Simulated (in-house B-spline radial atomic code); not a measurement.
Ds³⁺. Computed with a B-spline radial atomic code. Model: all-electron spherical atom, spin shells full or empty, radial basis limit, no spin-orbit coupling, Breit or QED, empty-state partial waves extrapolated as (l+1/2)^-4, RPA, G0W0 and static COHSEX of the highest shell as one setting changes (uncorrelated shells keep exact exchange).

Configuration taken from the isoelectronic series.

Without the two-electron picture change, core correlation of heavy ions comes too large.

Given: element Ds; charge 3; filled core Rn; hamiltonian one-electron scalar X2C; mean-field start PBE0; highest l of empty states 9; nuclear rms radius 6.0522 fm; highest mean-field shell 7s down.

Shell: 5f 7 7, 6d 5 0, 7s 1 1 (electrons up and down).

| lowest nl shells left uncorrelated | RPA correlation energy (hartree) | G0W0 level (eV) | G0W0 minus most complete (meV) | COHSEX level (eV) | removal by RPA minus most complete (meV) |
| --- | --- | --- | --- | --- | --- |
| 0 | -10.353 | -39.876 | 0 | -42.979 | 0 |
| 1 | -9.9263 | -39.876 | 0.1 | -42.979 | -0.1 |
| 2 | ? | ? | ? | ? | ? |
| 3 | -8.9688 | -39.876 | 0.4 | -42.978 | -0.1 |
| 4 | -8.7572 | -39.878 | -1.4 | -42.983 | 1.8 |
| 5 | -8.0925 | -39.877 | -0.6 | -42.983 | 1 |
| 6 | -6.9614 | -39.872 | 3.9 | -42.975 | -2.6 |
| 7 | -6.7698 | -39.879 | -2.5 | -42.99 | 3.6 |
| 8 | -6.182 | -39.878 | -1.8 | -42.994 | 2.2 |
| 9 | ? | ? | ? | ? | ? |
| 10 | -3.6076 | -39.828 | 48.2 | -42.918 | -33.6 |
| 11 | -3.457 | -39.841 | 35.2 | -42.95 | -20.8 |
| 12 | -2.9637 | -39.844 | 31.8 | -42.968 | -20 |
| 13 | -2.075 | -39.817 | 58.9 | -42.91 | -48.1 |
| 14 | -1.8915 | -39.853 | 22.7 | -42.99 | -23.4 |
| 15 | -0.57536 | -39.546 | 330.6 | -42.506 | -277.6 |
| 16 | -0.25725 | -39.299 | 577 | -42.261 | -556.5 |
| 17 | -0.057057 | -38.471 | 1405 | -40.944 | -1683.2 |

Task: What follows for lowest nl shells left uncorrelated = 2?

Result: RPA correlation energy -9.6722 hartree; G0W0 level -39.876 eV; G0W0 minus most complete -0.3 meV; COHSEX level -42.98 eV; removal by RPA minus most complete 0.5 meV.

Task: What follows for lowest nl shells left uncorrelated = 9?

Result: RPA correlation energy -5.1341 hartree; G0W0 level -39.866 eV; G0W0 minus most complete 9.7 meV; COHSEX level -42.975 eV; removal by RPA minus most complete -8.3 meV.

Time and hardware: 18 timed runs behind this took 4.6 to 47 s of wall time each (median 24 s), on one thread of Arm Neoverse N1. The hosts were shared with other jobs.
